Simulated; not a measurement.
Consider the ligand exchange at a B–N bond: `COB(C)N` + H₂S → `COB(C)S` + NH₃.

Gas-phase electronic energies from the program, PBE0-D4/def2-TZVP geometries. CBS: MP2 limit from def2 TZ/QZ plus the TZ coupled-cluster correction, frozen cores. This one scheme is used for every species. Functionals use def2-TZVPP. B3LYP here is the variant with VWN-RPA as its local correlation; programs differ in this. One conformer a species, not always the lowest.

| level | ΔE (kcal/mol) | difference from CCSD(T)/CBS |
| --- | --- | --- |
| PBE0-D4 | 6.6 | -0.1 |
| B3LYP-D4 | 7.8 | 1.1 |
| ωB97M-V | 7.9 | 1.2 |
| PBE | 6.2 | -0.5 |
| HF/def2-TZVPP | 10.5 | 3.8 |
| MP2/def2-TZVPP | 6.2 | -0.5 |
| CCSD(T)/def2-TZVPP | 7.2 | 0.5 |
| MP2/def2-QZVPP | 6.0 | -0.7 |
| SCS-MP2/def2-QZVPP | 7.0 | 0.3 |
| HF/CBS(def2) | 10.7 | 4.0 |
| CCSD(T)/CBS | 6.7 | 0 |

Largest T1 diagnostic among the species: 0.012.

From PBE to PBE0 (25 % exact exchange), in def2-TZVPP and without D4, ΔE moves by +0.8 kcal/mol. In def2-TZVPP, CCSD(T) changes the Hartree–Fock value by −3.4 kcal/mol (the triples alone add −0.9 kcal/mol) and MP2 changes it by −4.3 kcal/mol. The D4 term adds −0.9 kcal/mol with B3LYP and −0.4 kcal/mol with PBE0; it sums over pairs of atoms, weighted by their polarisabilities, and B3LYP, whose exchange is more repulsive, gets the larger term.

CCSD(T)/CBS has its own doubt, a few kJ/mol and more with outer-core shells, so smaller differences from it don't rank the levels.

Wall times of runs on species here (3 to 13 atoms): B97M-V/def2-TZVPP single point (3 runs), 0.55 to 4.9 s each on 2 to 4 threads; MP2/def2-QZVPP single point (2 runs), 15 to 32 s each on 2 to 4 threads, plus one NVIDIA H100 GPU for one of the runs. They ran on AMD EPYC 7R13 or AMD EPYC 9B14 (where recorded). Some hosts and some GPUs were shared with other jobs. The program was a development build.
